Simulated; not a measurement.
Reactions of CH5ClO2Si2, SMILES `[SiH3]O[Si]1(Cl)CO1`.

Program: an electronic-structure code. Geometries: PBE0-D4/def2-TZVP. ΔE: electronic, gas phase. CCSD(T)/CBS adds triple-zeta CCSD(T) − MP2 to the extrapolated MP2 energy (def2 sets, frozen cores). This one scheme is used for every species, atoms too. Functionals use def2-TZVPP. Open shells (•) are unrestricted, without spin–orbit coupling. Spin–orbit coupling would lower the free atoms: a little for C, Cl, O, Si. One conformer a species, not always the lowest.

```
                                                                            reaction  CCSD(T)/CBS(def2) (kJ/mol)
                              `[SiH3]O[Si]1(Cl)CO1` + H₂ → `Cl[SiH]1CO1` + `O[SiH3]`                         105
                       `[SiH3]O[Si]1(Cl)CO1` + `NCF` → `FCN[SiH3]` + `O[Si]1(Cl)CO1`                          63
`[SiH3]O[Si]1(Cl)CO1` + `[OH][AlH][CH2]F` → `F[CH2][AlH][O][SiH3]` + `O[Si]1(Cl)CO1`                           ?
                           `[SiH3]O[Si]1(Cl)CO1` + NH₃ → `N[Si]1(Cl)CO1` + `O[SiH3]`                          52
                                  `[SiH3]O[Si]1(Cl)CO1` → `O[Si]1(Cl)CO1` + `[SiH2]`                         339
                        `[SiH3]O[Si]1(Cl)CO1` + CH₃OH → `CO[Si]1(Cl)CO1` + `O[SiH3]`                           ?
                              `[SiH3]O[Si]1(Cl)CO1` → C• + Cl• + 5 H• + 2 O• + 2 Si•                        4118
        `[SiH3]O[Si]1(Cl)CO1` + `[NH2][AlH2]` → `[AlH2][NH][Si]1(Cl)CO1` + `O[SiH3]`                          43
```

Fill in the missing values. (An estimate is asked.)

Computed: `[SiH3]O[Si]1(Cl)CO1` + `[OH][AlH][CH2]F` → `F[CH2][AlH][O][SiH3]` + `O[Si]1(Cl)CO1`: -3.8 kJ/mol; `[SiH3]O[Si]1(Cl)CO1` + CH₃OH → `CO[Si]1(Cl)CO1` + `O[SiH3]`: +16.9 kJ/mol.

Largest T1 diagnostic: 0.014, for `[SiH2]`.

Wall-clock times of runs on species here (2 to 11 atoms): PBE0-D4/def2-TZVPP single point (16 runs), 0.05 to 4.8 s each on 2 to 4 threads; PBE0-D4/def2-TZVP relaxation (16 runs), 0.15 s to 2.1 min each on 2 to 4 threads; PBE0-D4/def2-TZVP vibrational analysis (11 runs), 0.15 s to 2.4 min each on 2 threads; CCSD(T)/def2-TZVPP single point (16 runs), 0.1 s to 6.2 min each on 2 to 4 threads. They ran on various AMD EPYC and Arm Neoverse processors (where recorded). Some hosts were shared, and the program was a development build.
